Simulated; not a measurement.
Relaxation of cis-TiCl2(guanMe)2 (C₁₀H₂₄Cl₂N₆Ti) with RKS r2SCAN-D4/def2-SVP.

```sh
$ dft run in.yaml --threads 2 --pin off --events-out ev --progress --plain --max-ram 32768MiB --backend cuda --devices 0, --max-vram 18GiB
```

```yaml
crystal:
  periodic: [false, false, false]
  atoms:
    - {symbol: Ti, position_ang: [0.589600, 0.000280, 0.593850]}
    - {symbol: Cl, position_ang: [0.502760, -0.072440, 2.816580]}
    - {symbol: Cl, position_ang: [2.812470, 0.071620, 0.544490]}
    - {symbol: N, position_ang: [-1.310800, 0.533470, 0.535040]}
    - {symbol: C, position_ang: [-2.666250, 0.061670, 0.648440]}
    - {symbol: C, position_ang: [-0.944640, 1.788260, 0.742710]}
    - {symbol: N, position_ang: [-1.811000, 2.747650, 1.230930]}
    - {symbol: C, position_ang: [-2.456350, 2.535460, 2.510530]}
    - {symbol: C, position_ang: [-1.717610, 4.127470, 0.816950]}
    - {symbol: N, position_ang: [0.335430, 1.964420, 0.405950]}
    - {symbol: C, position_ang: [1.120940, 3.070580, 0.917150]}
    - {symbol: H, position_ang: [-3.380570, 0.877450, 0.492490]}
    - {symbol: H, position_ang: [-2.844670, -0.391820, 1.631420]}
    - {symbol: H, position_ang: [-2.823510, -0.707040, -0.113090]}
    - {symbol: H, position_ang: [-2.236180, 1.534300, 2.873500]}
    - {symbol: H, position_ang: [-2.075550, 3.253330, 3.245540]}
    - {symbol: H, position_ang: [-3.538710, 2.669130, 2.423990]}
    - {symbol: H, position_ang: [-1.274080, 4.177100, -0.174480]}
    - {symbol: H, position_ang: [-1.137870, 4.748330, 1.510150]}
    - {symbol: H, position_ang: [-2.731770, 4.533250, 0.763640]}
    - {symbol: H, position_ang: [2.171170, 2.764620, 0.904380]}
    - {symbol: H, position_ang: [1.020160, 3.966060, 0.291980]}
    - {symbol: H, position_ang: [0.842540, 3.315860, 1.951020]}
    - {symbol: N, position_ang: [0.410270, -1.962530, 0.333750]}
    - {symbol: C, position_ang: [0.918440, -3.069190, 1.120860]}
    - {symbol: C, position_ang: [0.751550, -1.786980, -0.945550]}
    - {symbol: N, position_ang: [1.229680, -2.751020, -1.810430]}
    - {symbol: C, position_ang: [0.806220, -4.127740, -1.716100]}
    - {symbol: C, position_ang: [2.496160, -2.544060, -2.481820]}
    - {symbol: N, position_ang: [0.558070, -0.529090, -1.308200]}
    - {symbol: C, position_ang: [0.657540, -0.055140, -2.663990]}
    - {symbol: H, position_ang: [1.948430, -3.323230, 0.836490]}
    - {symbol: H, position_ang: [0.286150, -3.960570, 1.028300]}
    - {symbol: H, position_ang: [0.915060, -2.758980, 2.169970]}
    - {symbol: H, position_ang: [-0.179850, -4.171310, -1.260350]}
    - {symbol: H, position_ang: [0.737290, -4.530780, -2.730420]}
    - {symbol: H, position_ang: [1.502060, -4.754760, -1.146380]}
    - {symbol: H, position_ang: [2.870600, -1.546770, -2.263740]}
    - {symbol: H, position_ang: [2.387010, -2.671050, -3.563060]}
    - {symbol: H, position_ang: [3.233230, -3.269500, -2.120050]}
    - {symbol: H, position_ang: [-0.099910, 0.719990, -2.809120]}
    - {symbol: H, position_ang: [1.641330, 0.391270, -2.854920]}
    - {symbol: H, position_ang: [0.485170, -0.867540, -3.378390]}
basis:
  gaussian: {orbitals: def2-SVP, fitting: {mean_field: def2-universal-jkfit}}
hamiltonian: {xc: r2scan, dispersion: d4}
scf: {lower_state_search: "off"}
output: {orbitals: {seedname: orbitals}}
relax: {f_tol: 0.03, max_steps: 70}
```

Hardware: 2 threads of AMD EPYC 7R13 on a shared host and a share (18 GiB) of an NVIDIA H100 80GB HBM3. Wall time 2.5 min, peak host memory 0.92 GiB.

Positions (Å) and forces (eV/Å) at steps 1, 2, 3, 4, 5, 6 of 27:

```xyz
43
step=1 energy=-67829.5304 eV
Ti    0.590    0.000    0.594    0.673   -0.001    0.678
Cl    0.503   -0.072    2.817   -0.089   -0.298    1.508
Cl    2.812    0.072    0.544    1.509    0.298   -0.060
N    -1.311    0.533    0.535   -1.455    0.288    0.110
C    -2.666    0.062    0.648    0.692   -0.010   -0.071
C    -0.945    1.788    0.743   -0.865    0.371   -0.563
N    -1.811    2.748    1.231    0.367    0.065    0.243
C    -2.456    2.535    2.511   -0.063   -0.068   -0.321
C    -1.718    4.127    0.817   -0.002   -0.338    0.036
N     0.335    1.964    0.406    0.255    1.375   -0.270
C     1.121    3.071    0.917   -0.081   -0.387   -0.186
H    -3.381    0.877    0.492   -0.184    0.178   -0.033
H    -2.845   -0.392    1.631   -0.135   -0.153    0.232
H    -2.824   -0.707   -0.113   -0.146   -0.231   -0.146
H    -2.236    1.534    2.873    0.051   -0.323    0.158
H    -2.076    3.253    3.246    0.119    0.183    0.262
H    -3.539    2.669    2.424   -0.386    0.025    0.089
H    -1.274    4.177   -0.174    0.152    0.102   -0.343
H    -1.138    4.748    1.510    0.196    0.222    0.180
H    -2.732    4.533    0.764   -0.288    0.200   -0.060
H     2.171    2.765    0.904    0.183   -0.004    0.040
H     1.020    3.966    0.292    0.002    0.239   -0.083
H     0.843    3.316    1.951   -0.011    0.095    0.207
N     0.410   -1.963    0.334   -0.268   -1.386    0.246
C     0.918   -3.069    1.121   -0.186    0.391   -0.079
C     0.752   -1.787   -0.946   -0.546   -0.350   -0.852
N     1.230   -2.751   -1.810    0.240   -0.066    0.345
C     0.806   -4.128   -1.716    0.038    0.334    0.003
C     2.496   -2.544   -2.482   -0.318    0.068   -0.049
N     0.558   -0.529   -1.308    0.125   -0.296   -1.461
C     0.658   -0.055   -2.664   -0.069    0.008    0.697
H     1.948   -3.323    0.836    0.208   -0.096   -0.013
H     0.286   -3.961    1.028   -0.085   -0.238    0.003
H     0.915   -2.759    2.170    0.038    0.004    0.183
H    -0.180   -4.171   -1.260   -0.341   -0.098    0.157
H     0.737   -4.531   -2.730   -0.065   -0.198   -0.289
H     1.502   -4.755   -1.146    0.181   -0.225    0.193
H     2.871   -1.547   -2.264    0.162    0.323    0.050
H     2.387   -2.671   -3.563    0.081   -0.021   -0.384
H     3.233   -3.269   -2.120    0.263   -0.185    0.111
H    -0.100    0.720   -2.809   -0.147    0.232   -0.144
H     1.641    0.391   -2.855    0.231    0.151   -0.139
H     0.485   -0.868   -3.378   -0.036   -0.177   -0.186
43
step=2 energy=-67830.0063 eV
Ti    0.634    0.000    0.639    0.486    0.000    0.488
Cl    0.513   -0.207    2.945   -0.074   -0.014   -0.064
Cl    2.941    0.205    0.559   -0.063    0.014   -0.069
N    -1.312    0.558    0.542   -0.409    0.252    0.053
C    -2.650    0.050    0.673    0.345   -0.048   -0.099
C    -0.963    1.833    0.685   -0.400   -0.089    0.368
N    -1.811    2.787    1.217    0.240    0.010    0.005
C    -2.480    2.524    2.482    0.012   -0.008   -0.121
C    -1.715    4.175    0.822   -0.053   -0.108    0.024
N     0.334    2.006    0.378    0.103    0.390   -0.248
C     1.118    3.109    0.895   -0.028   -0.160   -0.060
H    -3.391    0.845    0.485   -0.057    0.015   -0.002
H    -2.829   -0.375    1.676   -0.037   -0.048    0.045
H    -2.801   -0.757   -0.059   -0.038   -0.045   -0.019
H    -2.275    1.498    2.809    0.025   -0.016    0.017
H    -2.090    3.203    3.262    0.019    0.026    0.023
H    -3.569    2.677    2.407   -0.094    0.002    0.007
H    -1.272    4.246   -0.177    0.045    0.025   -0.077
H    -1.125    4.789    1.524    0.050    0.057    0.044
H    -2.732    4.597    0.774   -0.073    0.074   -0.027
H     2.172    2.802    0.903    0.030    0.002   -0.008
H     1.033    4.013    0.269    0.002    0.079   -0.026
H     0.830    3.364    1.929    0.000    0.055    0.065
N     0.382   -2.005    0.331   -0.241   -0.391    0.100
C     0.897   -3.108    1.117   -0.060    0.162   -0.029
C     0.695   -1.831   -0.964    0.355    0.085   -0.383
N     1.217   -2.789   -1.812    0.008   -0.011    0.222
C     0.812   -4.175   -1.716    0.022    0.105   -0.050
C     2.470   -2.533   -2.503   -0.118    0.010    0.012
N     0.564   -0.555   -1.310    0.056   -0.251   -0.413
C     0.678   -0.044   -2.648   -0.095    0.045    0.348
H     1.928   -3.370    0.825    0.067   -0.055   -0.001
H     0.266   -4.009    1.038   -0.027   -0.080    0.002
H     0.911   -2.798    2.170   -0.009   -0.002    0.032
H    -0.182   -4.239   -1.261   -0.077   -0.025    0.046
H     0.749   -4.593   -2.732   -0.028   -0.073   -0.073
H     1.516   -4.796   -1.135    0.045   -0.057    0.049
H     2.809   -1.511   -2.299    0.018    0.020    0.024
H     2.374   -2.677   -3.592    0.006   -0.001   -0.094
H     3.251   -3.221   -2.133    0.025   -0.028    0.020
H    -0.051    0.769   -2.785   -0.022    0.047   -0.038
H     1.681    0.376   -2.841    0.047    0.049   -0.039
H     0.474   -0.834   -3.389   -0.002   -0.016   -0.056
43
step=3 energy=-67830.0572 eV
Ti    0.650   -0.001    0.655    0.114    0.000    0.115
Cl    0.458   -0.236    2.959    0.071   -0.012   -0.164
Cl    2.956    0.233    0.509   -0.170    0.009    0.069
N    -1.313    0.569    0.571   -0.065    0.148    0.054
C    -2.636    0.028    0.689    0.170   -0.008   -0.004
C    -0.967    1.843    0.724   -0.243   -0.069   -0.090
N    -1.809    2.805    1.247    0.172   -0.011    0.063
C    -2.499    2.547    2.501   -0.016    0.013   -0.047
C    -1.718    4.190    0.833   -0.005   -0.023   -0.007
N     0.321    2.025    0.368    0.030    0.056   -0.021
C     1.120    3.131    0.856   -0.008   -0.073    0.031
H    -3.399    0.807    0.513   -0.006   -0.023    0.006
H    -2.813   -0.421    1.685    0.000   -0.005    0.001
H    -2.772   -0.774   -0.056    0.011    0.020    0.010
H    -2.288    1.525    2.840    0.000    0.013   -0.014
H    -2.126    3.235    3.283   -0.024   -0.010   -0.022
H    -3.592    2.688    2.410    0.014   -0.005    0.000
H    -1.262    4.252   -0.165   -0.007   -0.007    0.021
H    -1.135    4.818    1.532   -0.006   -0.004   -0.006
H    -2.736    4.613    0.765    0.008   -0.011   -0.001
H     2.176    2.827    0.830   -0.019    0.016   -0.010
H     1.014    4.037    0.232    0.004    0.002    0.003
H     0.867    3.394    1.901    0.017    0.030   -0.017
N     0.373   -2.025    0.318   -0.019   -0.055    0.028
C     0.859   -3.131    1.118    0.030    0.072   -0.007
C     0.733   -1.842   -0.969   -0.089    0.070   -0.228
N     1.246   -2.807   -1.811    0.060    0.007    0.160
C     0.823   -4.189   -1.720   -0.007    0.021   -0.004
C     2.489   -2.554   -2.523   -0.043   -0.011   -0.015
N     0.593   -0.566   -1.310    0.055   -0.144   -0.067
C     0.693   -0.022   -2.634   -0.004    0.009    0.169
H     1.902   -3.398    0.862   -0.016   -0.030    0.017
H     0.231   -4.034    1.017    0.004   -0.002    0.004
H     0.839   -2.824    2.174   -0.010   -0.016   -0.020
H    -0.170   -4.245   -1.252    0.020    0.007   -0.007
H     0.741   -4.609   -2.738    0.000    0.010    0.008
H     1.524   -4.824   -1.146   -0.005    0.004   -0.006
H     2.839   -1.536   -2.311   -0.014   -0.012    0.000
H     2.378   -2.686   -3.615   -0.001    0.005    0.014
H     3.272   -3.251   -2.168   -0.021    0.010   -0.023
H    -0.049    0.784   -2.755    0.010   -0.020    0.011
H     1.689    0.422   -2.825    0.000    0.006    0.000
H     0.501   -0.798   -3.396    0.006    0.022   -0.006
43
step=4 energy=-67830.0785 eV
Ti    0.651   -0.001    0.656    0.002   -0.001    0.001
Cl    0.495   -0.270    2.940   -0.018   -0.021    0.005
Cl    2.935    0.265    0.552    0.010    0.022   -0.014
N    -1.307    0.583    0.587    0.092   -0.081    0.017
C    -2.602   -0.001    0.722   -0.065    0.003    0.016
C    -0.973    1.857    0.731    0.066    0.061   -0.067
N    -1.805    2.823    1.253    0.042   -0.001    0.069
C    -2.533    2.566    2.484   -0.005    0.015   -0.039
C    -1.720    4.204    0.827    0.008    0.005   -0.006
N     0.317    2.038    0.371    0.001    0.010   -0.017
C     1.118    3.148    0.843   -0.001   -0.049    0.010
H    -3.398    0.749    0.562   -0.007   -0.043    0.012
H    -2.744   -0.463    1.718   -0.019   -0.002    0.006
H    -2.718   -0.802   -0.025   -0.023   -0.012   -0.011
H    -2.328    1.546    2.833   -0.002    0.006   -0.007
H    -2.185    3.259    3.273   -0.021   -0.007   -0.010
H    -3.623    2.703    2.362    0.017   -0.009   -0.007
H    -1.255    4.260   -0.166   -0.004   -0.004    0.030
H    -1.146    4.840    1.528   -0.015   -0.007   -0.021
H    -2.740    4.620    0.748    0.013   -0.014    0.000
H     2.172    2.836    0.827   -0.016    0.024    0.002
H     1.023    4.043    0.201   -0.005    0.001   -0.001
H     0.866    3.439    1.881    0.001   -0.006   -0.025
N     0.376   -2.038    0.313   -0.018   -0.003   -0.001
C     0.847   -3.148    1.116    0.011    0.046   -0.001
C     0.741   -1.856   -0.975   -0.065   -0.059    0.066
N     1.252   -2.825   -1.808    0.064    0.006    0.039
C     0.818   -4.202   -1.722   -0.006   -0.007    0.008
C     2.472   -2.573   -2.557   -0.036   -0.016   -0.003
N     0.611   -0.579   -1.304    0.021    0.074    0.089
C     0.725    0.006   -2.600    0.010   -0.001   -0.062
H     1.884   -3.441    0.864   -0.022    0.004    0.000
H     0.203   -4.041    1.024   -0.001   -0.002   -0.006
H     0.831   -2.835    2.170    0.002   -0.022   -0.015
H    -0.171   -4.253   -1.246    0.029    0.004   -0.005
H     0.724   -4.617   -2.742    0.000    0.014    0.013
H     1.520   -4.845   -1.157   -0.021    0.007   -0.014
H     2.832   -1.557   -2.354   -0.011   -0.004   -0.001
H     2.330   -2.703   -3.646   -0.008    0.008    0.016
H     3.261   -3.274   -2.226   -0.008    0.005   -0.021
H    -0.019    0.812   -2.701   -0.011    0.010   -0.022
H     1.720    0.464   -2.761    0.009    0.004   -0.017
H     0.546   -0.741   -3.395    0.011    0.040   -0.007
43
step=5 energy=-67830.0885 eV
Ti    0.667   -0.001    0.674   -0.044   -0.001   -0.042
Cl    0.500   -0.295    2.951   -0.003   -0.002    0.029
Cl    2.946    0.289    0.563    0.030    0.002    0.000
N    -1.292    0.574    0.603    0.051   -0.062    0.017
C    -2.579   -0.026    0.752   -0.065    0.019    0.005
C    -0.962    1.852    0.731    0.040    0.013   -0.032
N    -1.791    2.820    1.249    0.023    0.006    0.071
C    -2.551    2.561    2.459   -0.015    0.015   -0.019
C    -1.712    4.198    0.815   -0.007    0.019   -0.016
N     0.326    2.035    0.365   -0.036   -0.041   -0.001
C     1.121    3.153    0.826    0.004    0.011    0.006
H    -3.391    0.708    0.594    0.024   -0.029    0.003
H    -2.710   -0.486    1.751    0.012    0.008   -0.007
H    -2.694   -0.834    0.010    0.005    0.000   -0.004
H    -2.347    1.544    2.817   -0.002    0.016    0.001
H    -2.233    3.260    3.257   -0.015   -0.010   -0.028
H    -3.639    2.688    2.307    0.026   -0.009   -0.001
H    -1.232    4.251   -0.171   -0.009   -0.001    0.022
H    -1.154    4.845    1.519   -0.014   -0.015   -0.015
H    -2.734    4.605    0.717    0.016   -0.011   -0.003
H     2.178    2.851    0.811   -0.011    0.007   -0.002
H     1.020    4.041    0.175    0.003   -0.009    0.004
H     0.869    3.455    1.860    0.000   -0.011   -0.019
N     0.372   -2.036    0.323    0.000    0.045   -0.037
C     0.831   -3.154    1.119    0.006   -0.012    0.004
C     0.741   -1.851   -0.964   -0.030   -0.015    0.041
N     1.248   -2.821   -1.796    0.066   -0.006    0.021
C     0.806   -4.196   -1.715   -0.015   -0.019   -0.007
C     2.447   -2.567   -2.575   -0.018   -0.014   -0.014
N     0.627   -0.570   -1.288    0.022    0.059    0.053
C     0.753    0.032   -2.577    0.000   -0.017   -0.065
H     1.865   -3.456    0.867   -0.017    0.010   -0.001
H     0.180   -4.042    1.019    0.004    0.008    0.002
H     0.816   -2.851    2.176   -0.002   -0.006   -0.010
H    -0.176   -4.244   -1.225    0.021    0.000   -0.009
H     0.695   -4.601   -2.737   -0.002    0.011    0.016
H     1.511   -4.849   -1.166   -0.015    0.015   -0.013
H     2.815   -1.553   -2.372   -0.001   -0.015   -0.002
H     2.276   -2.687   -3.661   -0.001    0.008    0.025
H     3.245   -3.273   -2.273   -0.027    0.010   -0.015
H     0.013    0.843   -2.675   -0.004   -0.001    0.005
H     1.751    0.489   -2.727   -0.006   -0.007    0.013
H     0.578   -0.700   -3.387    0.003    0.028    0.023
43
step=6 energy=-67830.0971 eV
Ti    0.700   -0.002    0.709   -0.045   -0.002   -0.043
Cl    0.528   -0.318    2.983    0.003    0.005    0.035
Cl    2.976    0.309    0.602    0.034   -0.005    0.006
N    -1.260    0.553    0.640    0.008    0.010    0.025
C    -2.538   -0.068    0.797   -0.039    0.018    0.000
C    -0.942    1.838    0.742   -0.045   -0.045   -0.019
N    -1.774    2.811    1.245   -0.016    0.028    0.071
C    -2.580    2.562    2.426   -0.027    0.027    0.005
C    -1.715    4.180    0.780   -0.007    0.015   -0.012
N     0.342    2.025    0.368   -0.021   -0.034    0.022
C     1.127    3.160    0.803    0.009    0.041    0.001
H    -3.368    0.643    0.630    0.041   -0.011    0.003
H    -2.658   -0.518    1.802    0.012    0.011   -0.018
H    -2.637   -0.888    0.065    0.020    0.012    0.012
H    -2.366    1.559    2.818   -0.008    0.020   -0.001
H    -2.316    3.289    3.220   -0.015   -0.040   -0.071
H    -3.665    2.656    2.223    0.069   -0.016    0.016
H    -1.214    4.221   -0.196   -0.005    0.004    0.006
H    -1.187    4.855    1.480   -0.016   -0.022   -0.018
H    -2.743    4.563    0.649    0.026   -0.015   -0.001
H     2.186    2.871    0.793    0.004   -0.009   -0.002
H     1.015    4.034    0.135    0.001   -0.020    0.007
H     0.873    3.482    1.831   -0.004   -0.007   -0.008
N     0.376   -2.029    0.339    0.022    0.036   -0.022
C     0.812   -3.163    1.124    0.001   -0.039    0.011
C     0.754   -1.838   -0.944   -0.018    0.046   -0.048
N     1.245   -2.812   -1.780    0.067   -0.028   -0.016
C     0.772   -4.178   -1.721   -0.010   -0.014   -0.006
C     2.414   -2.565   -2.604    0.003   -0.026   -0.027
N     0.665   -0.551   -1.254    0.031   -0.012    0.010
C     0.797    0.076   -2.532   -0.004   -0.019   -0.039
H     1.841   -3.483    0.870   -0.006    0.007   -0.005
H     0.146   -4.039    1.013    0.006    0.019    0.001
H     0.800   -2.874    2.184   -0.002    0.009    0.004
H    -0.199   -4.215   -1.211    0.004   -0.004   -0.004
H     0.630   -4.557   -2.749   -0.001    0.014    0.025
H     1.474   -4.859   -1.201   -0.018    0.021   -0.015
H     2.814   -1.565   -2.392    0.001   -0.018   -0.008
H     2.193   -2.653   -3.686    0.016    0.014    0.066
H     3.207   -3.298   -2.357   -0.069    0.040   -0.013
H     0.063    0.895   -2.614    0.010   -0.011    0.019
H     1.799    0.526   -2.671   -0.017   -0.011    0.013
H     0.613   -0.633   -3.361    0.004    0.011    0.041
```

Single mean-field runs in def2-SVP are fitted with def2-universal-jkfit. The relaxation made no stability test and no search for a lower SCF solution.
